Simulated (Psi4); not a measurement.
Psi4 was given this input:
```
memory 2 GB

molecule {
0 2
  C    -0.93387820   -0.06541199    0.01318371
  O    -0.95258739   -1.26170140    0.00490787
  O    -0.02803634    0.83430160    0.00637219
  C     1.38446796    0.45047108   -0.01701847
  H     1.94352282    1.38117052   -0.01853930
  H     1.61200272   -0.14253780    0.86761719
  H     1.58592576   -0.12978890   -0.91630983
}

set basis cc-pvdz
set reference uks

energy('b3lyp5')
print_variables()
```

### Question
Predict the dipole moment from B3LYP5/cc-pVDZ (Psi4).

### Answer
3.02 D

### Question
What is the computed nuclear repulsion energy (B3LYP5/cc-pVDZ)?

### Answer
113.1216 Eh

### Question
Give the <S^2> at the level B3LYP5/cc-pVDZ.

### Answer
0.753

### Question
Predict the number of basis functions from B3LYP5/cc-pVDZ.

### Answer
71

These values belong to the state on which the SCF converged, which isn't shown to be the lowest.
